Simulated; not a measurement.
`N[B]([SiH3])[SbH2]` + `BC` → `BCB(N)[SiH3]` + `[SbH3]` at 500 K and 1 bar (formal exchange of groups at a B–Sb bond).

Calculated with an electronic-structure code (gas phase, PBE0-D4/def2-TZVP geometries, no zero-point term in ΔE). CCSD(T)/CBS is the MP2 limit (def2-TZVPP, def2-QZVPP) plus CCSD(T) − MP2 in def2-TZVPP, frozen cores. This one scheme is used for every species. Elements past krypton have def2 core potentials. For Sb outer-core shells are correlated without core-valence functions, which leaves a few kJ/mol of doubt a bond. One conformer a species, not always the lowest.

| species | CCSD(T)/CBS energy (Eh) | H − E (kJ/mol) | S (J/(mol·K)) |
| --- | --- | --- | --- |
| `N[B]([SiH3])[SbH2]` | -612.81883 | 235.3 | 449.5 |
| `BC` | -65.83255 | 172.2 | 281.8 |
| `BCB(N)[SiH3]` | -436.86385 | 330.6 | 450.4 |
| `[SbH3]` | -241.78682 | 70.2 | 256.6 |

H − E and S are ideal-gas, rigid-rotor, harmonic terms from PBE0-D4/def2-TZVP, for one conformer and one mirror image of each species. 1 Eh = 2625.50 kJ/mol, R = 8.31446 J/(mol·K).

Question: By hand: ΔE, ΔH, ΔS and ΔG.

Answer: ΔE = (-436.86385) + (-241.78682) − (-612.81883) − (-65.83255) = 0.00071 Eh = 1.9 kJ/mol. Δ(H − E) = 330.6 + 70.2 − 235.3 − 172.2 = -6.7, so ΔH = -4.8 kJ/mol. ΔS = 450.4 + 256.6 − 449.5 − 281.8 = -24.3 J/(mol·K). ΔG = -4.8 − 500 × (-24.3)/1000 = 7.4 kJ/mol.

Question: By hand: the equilibrium constant, and the temperature at which ΔG would vanish if ΔH and ΔS stayed fixed.

Answer: log₁₀ K = −ΔG/(RT ln 10) = -0.8. ΔG = 0 at ΔH/ΔS = 198 K, though so small a ΔH makes that figure unsure.

TΔS isn't small against ΔH here. A doubt of 5 kJ/mol in ΔE shifts log₁₀ K by 0.5 here. Other conformers and mirror images would add mixing entropy, several J/(mol·K) or more a flexible species. Modes under 60 cm⁻¹, often nearly free rotors, make the harmonic entropy too high. These are equilibria of isolated gas molecules and say nothing of rates. Largest T1 diagnostic: 0.014 (customary marks: 0.02 for closed shells, 0.045 for open ones).

Wall times of runs on species here (4 to 14 atoms): PBE0-D4/def2-TZVPP single point (4 runs), 0.35 to 2.4 s each on 2 to 4 threads; MP2/def2-QZVPP single point (2 runs), 12 to 22 s each on 4 threads; CCSD(T)/def2-TZVPP single point (4 runs), 5.5 s to 1.9 min each on 2 to 4 threads; PBE0-D4/def2-TZVP vibrational analysis (4 runs), 3.5 s to 2.3 min each on 2 to 4 threads. The processor was Intel Xeon Platinum 8581C (where recorded). Some hosts were shared with other jobs. The program was a development build.
